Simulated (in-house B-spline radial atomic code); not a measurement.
Whole-atom quantities along the 69-electron series, configuration [Xe] 4f14 5d1. Computed with a B-spline radial code for spherical atoms: non-relativistic Hartree-Fock, average of the configuration, point nuclei.

This level leaves out relativity, spin-orbit splitting included, which matters for heavy ions.

```csv
ion,Z,E/Z² (Eh),Σ<r²> (bohr²),n(0)/Z³ (bohr⁻³),Lamb diamagnetic shielding (ppm),repulsion over attraction
Bi14+,83,-2.9083,15.64,0.71899,10047.6,0.14712
Po15+,84,-2.9203,14.854,0.71932,10197.1,0.14599
At16+,85,-2.9321,14.133,0.71965,10346.5,0.14486
Rn17+,86,-2.9436,13.47,0.71997,10495.9,0.14374
Fr18+,87,-2.955,12.856,0.72029,10645.1,0.14263
Ra19+,88,-2.9662,12.288,0.7206,10794.4,0.14152
Ac20+,89,-2.9773,11.76,0.72091,10943.5,0.14041
Th21+,90,-2.9881,11.268,0.72121,11092.7,0.13932
Pa22+,91,-2.9988,10.809,0.72151,11241.7,0.13823
U23+,92,-3.0092,10.379,0.7218,11390.8,0.13716
Np24+,93,-3.0196,9.9769,0.72208,11539.8,0.13609
Pu25+,94,-3.0297,9.599,0.72237,11688.8,0.13503
Am26+,95,-3.0397,9.2435,0.72264,11837.7,0.13399
Cm27+,96,-3.0495,8.9087,0.72292,11986.6,0.13295
Bk28+,97,-3.0592,8.5928,0.72318,12135.5,0.13193
Cf29+,98,-3.0687,8.2944,0.72345,12284.4,0.13091
Es30+,99,-3.078,8.0121,0.72371,12433.3,0.12991
Fm31+,100,-3.0873,7.7447,0.72397,12582.1,0.12892
Md32+,101,-3.0963,7.4912,0.72422,12730.9,0.12794
No33+,102,-3.1052,7.2505,0.72447,12879.7,0.12697
Lr34+,103,-3.114,7.0218,0.72471,13028.4,0.12601
Rf35+,104,-3.1227,6.8042,0.72495,13177.2,0.12506
Db36+,105,-3.1312,6.597,0.72519,13325.9,0.12413
Sg37+,106,-3.1396,6.3996,0.72542,13474.7,0.1232
```

Question: With what power of Z does the column «Σ<r²> (bohr²)» change over this range?

Answer: A fit of the logarithm of its size against log Z from Z = 83 to 106 has slope -3.63. Unscreened non-relativistic hydrogenic orbitals would give -2.

Timing: 24 timed runs behind this took 0.07 to 0.21 s of wall time each (median 0.11 s), on one thread (processor not recorded).
